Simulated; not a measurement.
Values are calculated unless marked as measured or tabulated.
Effect of the nuclear size on the francium ion Fr2+, [Hg] 6p5. Code: a radial shooting solver on a logarithmic mesh with Libxc functionals. Model: Dirac Kohn-Sham, BLYP, spin-unpolarised, spherical densities, finite nucleus; open shells fill j = l - 1/2 first; Fermi nuclear charge, rms radius 5.6951 fm. The rms radius is varied about that value; shifts are against it.

rms radius (fm),total energy shift (eV),density at nucleus (e/bohr^3),1s1/2 shift (meV),2s1/2 shift (meV),5p1/2 shift (meV),6s1/2 shift (meV),6p1/2 shift (meV),6p3/2 shift (meV),7s1/2 (empty) shift (meV)
4.9206,-56.5,4.397e+06,-22200,-3550,-0.214,-8.24,0.340,0.847,-1.47
5.2509,-32.9,4.257e+06,-12900,-2070,-0.127,-4.80,0.198,0.494,-0.855
5.6951,0,4.088e+06,0.000,0.000,0.000,0.000,0.000,0.000,0.000
5.9742,21.4,3.992e+06,8400,1340,0.085,3.11,-0.128,-0.320,0.555
6.8854,94.7,3.719e+06,37200,5940,0.395,13.8,-0.565,-1.42,2.46

Slopes of the eigenvalues against <r^2> in GHz/fm^2, as finite differences over the two radii next to the reference (eigenvalue slopes, not the field-shift constants of lines): 1s1/2 636000, 2s1/2 102000, 5p1/2 6.32, 6s1/2 236, 6p1/2 -9.70, 6p3/2 -24.2, 7s1/2 (empty) 42.0.

Timing: 5 timed runs behind this took 0.15 to 0.16 s of wall time each (median 0.16 s), on one thread (processor not recorded).
